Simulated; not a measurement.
Fm III, 98 electrons, occupied as [Rn] 5f12. Calculated with a radial shooting solver on a logarithmic mesh with Libxc functionals: scalar-relativistic Kohn-Sham, r2SCAN, spin-polarised, spherical densities, finite nucleus; open shells are filled with parallel spins first (spin-orbit coupling, left out, can overturn this in heavy ions); meta-GGA in the generalised Kohn-Sham scheme; Fermi nuclear charge, rms radius 5.89 fm (estimated from 0.836 A^(1/3) + 0.57 fm).

Radial electron density D(r) = 4 pi r^2 rho(r):

```
   r/bohr * D(r) (the largest magnitude, 201, reaches the edge; | marks zero)
0.0009027 |       *
 0.001051 |         *
 0.001214 |           *
 0.001402 |             *
 0.001619 |               *
 0.001885 |                  *
 0.002176 |                     *
 0.002513 |                        *
 0.002926 |                           *
 0.003379 |                              *
 0.003903 |                                 *
 0.004543 |                                    *
 0.005247 |                                      *
  0.00606 |                                       *
 0.006998 |                                        *
 0.008147 |                                       *
 0.009409 |                                      *
  0.01087 |                                     *
  0.01265 |                                   *
  0.01461 |                                  *
  0.01687 |                                   *
  0.01964 |                                     *
  0.02268 |                                         *
   0.0262 |                                              *
  0.03026 |                                                   *
  0.03522 |                                                      *
  0.04068 |                                                      *
  0.04698 |                                                  *
  0.05469 |                                              *
  0.06316 |                                           *
  0.07294 |                                            *
  0.08492 |                                                *
  0.09807 |                                                    *
   0.1133 |                                                    *
   0.1308 |                                               *
   0.1523 |                                       *
   0.1759 |                                  *
   0.2031 |                                   *
   0.2364 |                                       *
   0.2731 |                                       *
   0.3153 |                                 *
   0.3671 |                       *
    0.424 |                *
   0.4896 |             *
   0.5655 |             *
   0.6583 |             *
   0.7603 |           *
    0.878 |        *
    1.022 |      *
     1.18 |    *
    1.363 |   *
    1.587 |  *
    1.833 | *
    2.117 |*
    2.445 *
    2.846 *
    3.287 *
    3.796 *
    4.419 *
    5.103 *
```

D(r) has 5 maxima, at r = 0.00717, 0.0373, 0.106, 0.256, 0.570 bohr, and minima at 0.0151, 0.0663, 0.185, 0.526 bohr, inside which lie 1.82, 10.75, 30.30, 63.62 electrons.

Cost: the run behind this needed 0.34 s on one thread (processor not recorded).
